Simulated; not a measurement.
Program: an electronic-structure code.

input.yaml

```yaml
crystal:
  lattice:
    - [7.6, 0.0, 0.0]
    - [-3.8, 6.581793, 0.0]
    - [0.0, 0.0, 13.9]
  atoms:
    - { symbol: Zr, position: [-0.01064463, -0.00618301, 0.15475717] }
    - { symbol: Se, position: [0.27535969, 0.12082466, 0.30845663] }
    - { symbol: Se, position: [0.18818453, 0.34579809, 0.05999924] }
    - { symbol: Zr, position: [0.03403237, 0.51624012, 0.17158027] }
    - { symbol: Se, position: [0.34057587, 0.66836201, 0.29144297] }
    - { symbol: Se, position: [0.18710979, 0.84057434, 0.05890634] }
    - { symbol: Zr, position: [0.51965402, 0.02954008, 0.18423684] }
    - { symbol: Se, position: [0.86398874, 0.17241901, 0.28833896] }
    - { symbol: Se, position: [0.66902996, 0.33308735, 0.05940055] }
    - { symbol: Zr, position: [0.52038532, 0.48880525, 0.18708295] }
    - { symbol: Se, position: [0.86490672, 0.69550882, 0.28525462] }
    - { symbol: Se, position: [0.65609388, 0.82499702, 0.063272] }
    - { symbol: C, position: [0.56143299, 0.28052409, 0.29247773] }
    - { symbol: H, position: [0.63989923, 0.32321726, 0.36169983] }
magnetization:
  spin_polarized: true
basis:
  ecutwfc: 420.0
kpoints:
  mp_grid: { grid: [2, 2, 1] }
hamiltonian:
  xc: pbe
scf:
  occupations: { method: fermi_dirac, width: 0.05 }
  lower_state_search: "off"
  max_iter: 3
neb:
  images: 5
  f_tol: 0.03
  initial_path: idpp
  max_iterations: 8
  spring: 10.0
  final_atoms:
    - { symbol: Zr, position: [0.01965402, 0.02954008, 0.18423684] }
    - { symbol: Se, position: [0.36398874, 0.17241901, 0.28833896] }
    - { symbol: Se, position: [0.16902996, 0.33308735, 0.05940055] }
    - { symbol: Zr, position: [0.02038532, 0.48880525, 0.18708295] }
    - { symbol: Se, position: [0.36490672, 0.69550882, 0.28525462] }
    - { symbol: Se, position: [0.15609388, 0.82499702, 0.063272] }
    - { symbol: Zr, position: [0.48935537, -0.00618301, 0.15475717] }
    - { symbol: Se, position: [0.77535969, 0.12082466, 0.30845663] }
    - { symbol: Se, position: [0.68818453, 0.34579809, 0.05999924] }
    - { symbol: Zr, position: [0.53403237, 0.51624012, 0.17158027] }
    - { symbol: Se, position: [0.84057587, 0.66836201, 0.29144297] }
    - { symbol: Se, position: [0.68710979, 0.84057434, 0.05890634] }
    - { symbol: C, position: [1.06143299, 0.28052409, 0.29247773] }
    - { symbol: H, position: [1.13989923, 0.32321726, 0.36169983] }
  order_check: true
```

Command:

```bash
$ dft run input.yaml --threads 4 --pin off --max-ram 10240MiB --backend cpu --events-out ev --progress --plain --runs-dir out
```

Does this input run?

The run did not converge.

```
[...]
Error: did not converge after 3 iterations: dr2 = 5.87e-1 (threshold 1.00e-7), under the density mixer `msr1`, which `scf.mixing.algorithm: auto` chose by the deck's other keys (type `scf.mixing.algorithm: msr1` to keep it); raise `scf.max_iter`, which need not help a stalled SCF, or adjust the mixing (`scf.mixing`) or, under a smearing, its width (`scf.occupations.width`, in either direction: another width is another result); this run sums exchange and correlation on more points than the dense …
```

The run behind this (14 atoms in its input, 3 SCF iterations) lasted 2.1 s of wall time on 4 threads of Intel Xeon Platinum 8488C (Sapphire Rapids), with a peak memory of 1.8 GiB. The host was shared, so the time is rough. The program was a development build.
